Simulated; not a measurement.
Starting geometry of a relaxation: C2H9FSi2 (intended: SMILES CC[Si@@H](F)[SiH3]), torsions set: C1-C2-Si3-Si5 = 0 deg, H6-C1-C2-Si3 = -60 deg, F4-Si3-Si5-H12 = -120 deg.

```xyz
14

C     -1.0016    -0.5182     1.1882
C     -1.4231     0.0494    -0.1611
Si     0.0680     0.4970    -1.2058
F      0.0241     2.1449    -1.5596
Si     1.9517     0.0368    -0.0954
H     -0.3926    -1.4329     1.0303
H     -1.8937    -0.7890     1.7916
H     -0.3898     0.2227     1.7457
H     -2.0255    -0.7065    -0.7074
H     -2.0426     0.9581    -0.0081
H      0.0371    -0.2697    -2.4601
H      2.7430    -0.9399    -0.8580
H      2.7305     1.2717     0.0787
H      1.6145    -0.5244     1.2211
```
Charge 0, spin multiplicity 1.

Calculation: B3LYP (VWN5)/def2-TZVP, restricted.

After 26 energy evaluations the energy has fallen by 12.0 kcal/mol and the intended bonds are there. The end point (C1): minimum. The set torsions now read 60, -61, -179°.

Final geometry:
Bonds (Å): C1–C2 1.536, C1–H6 1.092, C1–H7 1.092, C1–H8 1.092, C2–Si3 1.876, C2–H9 1.097, C2–H10 1.096, Si3–F4 1.620, Si3–Si5 2.360, Si3–H11 1.486, Si5–H12 1.486, Si5–H13 1.484, Si5–H14 1.484; angles (°): C2–C1–H6 111.7, C2–C1–H7 111.2, C2–C1–H8 111.3, H6–C1–H7 107.4, H6–C1–H8 107.5, H7–C1–H8 107.6, C1–C2–Si3 115.8, C1–C2–H9 110.4, C1–C2–H10 110.1, Si3–C2–H9 107.2, Si3–C2–H10 107.0, H9–C2–H10 105.7, C2–Si3–F4 108.5, C2–Si3–Si5 114.5, C2–Si3–H11 109.3, F4–Si3–Si5 107.8, F4–Si3–H11 106.7, Si5–Si3–H11 109.7, Si3–Si5–H12 109.2, Si3–Si5–H13 110.4, Si3–Si5–H14 111.8, H12–Si5–H13 108.4, H12–Si5–H14 108.3, H13–Si5–H14 108.6.

On the way the run lingered on a plateau 2.87 kcal/mol above its end. Bonds are judged by distance (1.2 times the sum of covalent radii, 1.32 for bridging hydrogen, 1.5 where pieces are held stiffly; atoms across a flat four-ring of two O, N, S or halogen bridges, and doubly bridged s-block atoms, are not joined).
